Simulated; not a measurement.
The numbers below are computed, except where a source is named.
All-electron atom: the actinium ion Ac4+ in [Hg] 6p5.

Level of theory: scalar-relativistic Kohn-Sham, LDA (Slater exchange, VWN5 correlation), spin-polarised, spherical densities, finite nucleus; open shells are filled with parallel spins first (spin-orbit coupling, left out, can overturn this in heavy ions); Fermi nuclear charge, rms radius 5.6697 fm (a radial shooting solver on a logarithmic mesh with Libxc functionals).

Energy parts (eV):
part                       energy
total                  -698665.36
kinetic                 809902.51
electron-nucleus      -1755950.43
Hartree                 259101.24
exchange-correlation    -11718.68

Orbitals (lengths in bohr, moments of r in powers of bohr):
orbital,occ.,eigenvalue (eV),<r>,<1/r>
1s up,1,-106945.3,0.01434,115.6
1s down,1,-106945.2,0.01434,115.6
2s up,1,-19776.05,0.06025,27.23
2s down,1,-19776.03,0.06025,27.23
2p up,3,-16630.59,0.05564,23.15
2p down,3,-16630.56,0.05564,23.15
3s up,1,-4958.258,0.1554,10.06
3s down,1,-4958.232,0.1554,10.06
3p up,3,-4076.916,0.1588,8.905
3p down,3,-4076.887,0.1588,8.905
3d up,5,-3269.022,0.1443,8.295
3d down,5,-3268.995,0.1443,8.296
4s up,1,-1257.757,0.3380,4.380
4s down,1,-1257.716,0.3380,4.380
4p up,3,-969.2503,0.3627,3.883
4p down,3,-969.2063,0.3627,3.883
4d up,5,-664.6388,0.3775,3.506
4d down,5,-664.5912,0.3775,3.506
4f up,7,-336.6832,0.3787,3.154
4f down,7,-336.6336,0.3787,3.155
5s up,1,-297.9213,0.7136,1.947
5s down,1,-297.8166,0.7136,1.947
5p up,3,-210.4285,0.8040,1.683
5p down,3,-210.3112,0.8037,1.683
5d up,5,-115.3440,0.9586,1.376
5d down,5,-115.1533,0.9573,1.377
6s up,1,-74.8237,1.566,0.8369
6s down,1,-74.1927,1.564,0.8387
6p up,3,-53.0979,1.867,0.6898
6p down,2,-52.4134,1.870,0.6894
5f up,0,-33.2962,1.573,0.8270
5f down,0,-32.7980,1.568,0.8307
6d up,0,-30.8646,2.502,0.5073
6d down,0,-30.3332,2.522,0.5026
7s up,0,-28.5546,3.193,0.4045
7s down,0,-28.2814,3.213,0.4013
7p up,0,-21.9766,3.791,0.3410
7p down,0,-21.8003,3.815,0.3386

The highest occupied level is 6p down at -52.413 eV. The electron density at the nucleus is 5.286e+06 e/bohr^3 (large components only). Spin moment in Bohr magnetons: 1. Summed over all electrons, <r^2> = 46.49 bohr^2, which gives a Langevin (diamagnetic) susceptibility term of -36.8 x 10^-6 cm^3/mol. The spin density at the nucleus is -7.399 e/bohr^3 (1s -1.002, 2s 0.272, 3s 0.221, 4s -0.023, 5s -0.204, 6s -6.662). The density falls to 0.001 e/bohr^3 at r = 3.53 bohr.

Time and hardware: the calculation behind this took 0.33 s (wall time) on one thread (processor not recorded).
